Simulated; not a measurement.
Reaction (formal exchange of groups at a C–Ge bond): `c1cc[c]([GeH2][c]2ccccc2)cc1` + `C=COC` → `C=COCc1ccccc1` + `[GeH3][c]1ccccc1`

Program: an electronic-structure code. Geometries: PBE0-D4/def2-TZVP. ΔE: electronic, gas phase. CBS: MP2 limit from def2 TZ/QZ plus the TZ coupled-cluster correction, frozen cores. DFT in def2-TZVPP. B3LYP here is the variant with VWN-RPA as its local correlation; programs differ in this. For Ge outer-core shells are correlated without core-valence functions, which leaves a few kJ/mol of doubt a bond. Scalar relativity is left out up to krypton. Each species was taken in one conformer, which may not be the lowest.

```tsv
level	ΔE (kcal/mol)	difference from CCSD(T)/CBS
PBE-D4	5.5	-1.4
PBE0-D4	5.5	-1.4
ωB97X-V	5.2	-1.7
B3LYP	4.1	-2.8
MP2/def2-TZVPP	8.8	1.9
SCS-MP2/def2-TZVPP	7.7	0.8
CCSD/def2-TZVPP	6.5	-0.4
HF/def2-QZVPP	3.4	-3.5
SCS-MP2/def2-QZVPP	7.5	0.6
HF/CBS(def2)	3.4	-3.5
CCSD(T)/CBS	6.9	0
```

Largest T1 diagnostic among the species: 0.012.

In def2-TZVPP, CCSD(T) changes the Hartree–Fock value by +3.3 kcal/mol (the triples alone add +0.6 kcal/mol) and MP2 changes it by +5.1 kcal/mol. The D4 term adds +1.7 kcal/mol with B3LYP and +1.0 kcal/mol with PBE0; it sums over pairs of atoms, weighted by their polarisabilities, and B3LYP, whose exchange is more repulsive, gets the larger term.

CCSD(T)/CBS has its own doubt, a few kJ/mol and more with outer-core shells, so smaller differences from it don't rank the levels.

Wall times of runs on species here (10 to 25 atoms): PBE0-D4/def2-TZVPP single point (4 runs), 2.7 to 8 s each on 2 to 11 threads, plus one NVIDIA H100 GPU for 3 of the runs; PBE0-D4/def2-TZVP vibrational analysis (2 runs), 2.3 to 3.5 min each on 2 threads, plus one NVIDIA H100 GPU for one of the runs. The processor was AMD EPYC 7R13 (where recorded). Some hosts and some GPUs were shared with other jobs. The program was a development build.
